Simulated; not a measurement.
Compare A (`NCC([SiH3])S`) with its isomer B (`CN[SiH](C)S`).

Gas-phase electronic energies from the program, PBE0-D4/def2-TZVP geometries. CBS: MP2 limit from def2 TZ/QZ plus the TZ coupled-cluster correction, frozen cores. DFT in def2-TZVPP. B3LYP here is the variant with VWN-RPA as its local correlation; programs differ in this. Each species was taken in one conformer, which may not be the lowest.

A:

```xyz
14

N     0.627   -1.374    0.729
C     0.823   -0.778   -0.580
C    -0.203    0.322   -0.799
Si   -0.215    1.587    0.608
S    -1.889   -0.314   -1.056
H    -0.222   -1.927    0.732
H     1.390   -1.994    0.968
H     1.819   -0.323   -0.598
H     0.776   -1.497   -1.412
H     0.021    0.854   -1.729
H    -0.834    2.841    0.100
H    -1.015    1.105    1.760
H     1.177    1.886    1.042
H    -2.258   -0.392    0.233
```

B:

Z-matrix (Å, degrees):
```
C
N 1 1.446
H 1 1.092 2 109.9
H 1 1.098 2 113.5 3 -120.3
H 1 1.094 2 110.9 3 118.0
Si 2 1.711 1 126.2 3 29.7
H 2 1.008 1 113.8 3 -172.0
S 6 2.146 2 104.0 1 -159.4
C 6 1.861 2 109.5 1 -37.6
H 6 1.495 2 116.3 1 85.2
H 8 1.343 6 94.2 2 -142.4
H 9 1.092 6 111.2 2 -53.9
H 9 1.094 6 111.6 2 67.7
H 9 1.093 6 109.4 2 -173.3
```

Task: Which isomer does CCSD(T)/CBS put lower? Give the gap. (Estimate.)

Result: Computed: B, by 48.0 kcal/mol.

Task: Give E(B) − E(A) in kcal/mol with CCSD(T)/def2-TZVPP, B3LYP, CCSD(T)/def2-SVP, CCSD/def2-TZVPP, B3LYP-D4, BLYP-D4, r2SCAN-D4. (Estimate.)

Result: Computed: CCSD(T)/def2-TZVPP -47.1, B3LYP -49.8, CCSD(T)/def2-SVP -40.8, CCSD/def2-TZVPP -47.9, B3LYP-D4 -48.6, BLYP-D4 -47.3, r2SCAN-D4 -49.7. None reverses the order clearly.

Task: Does the order hold for the free energy at 298.15 K (harmonic terms from PBE0-D4)? (Estimate.)

Result: The calculation gave: Yes: G(B) − G(A) = -47.7 kcal/mol, for one conformer each.

Largest T1 diagnostic: 0.011.

The D4 term adds +1.2 kcal/mol with B3LYP and +0.6 kcal/mol with PBE0; it sums over pairs of atoms, weighted by their polarisabilities, and B3LYP, whose exchange is more repulsive, gets the larger term. From BLYP to BHLYP (50 % exact exchange), in def2-TZVPP and without D4, E(B) − E(A) moves by −1.7 kcal/mol.

Wall times of runs on species here (14 atoms): BLYP-D4/def2-TZVPP single point (2 runs), 2.2 to 3 s each; PBE0-D4/def2-TZVPP single point (2 runs), 4.3 to 4.5 s each; B3LYP-D4/def2-TZVPP single point (2 runs), 5.5 to 7 s each; CCSD(T)/def2-SVP single point (2 runs), 5.5 to 9 s each; PBE0-D4/def2-TZVP vibrational analysis (2 runs), 4.2 to 4.4 min each; CCSD(T)/def2-TZVPP single point (2 runs), 7.1 to 14 min each. They ran on 4 threads of Arm Neoverse V1 or Intel Xeon Platinum 8488C. The hosts were shared, so the times are rough. The program was a development build.
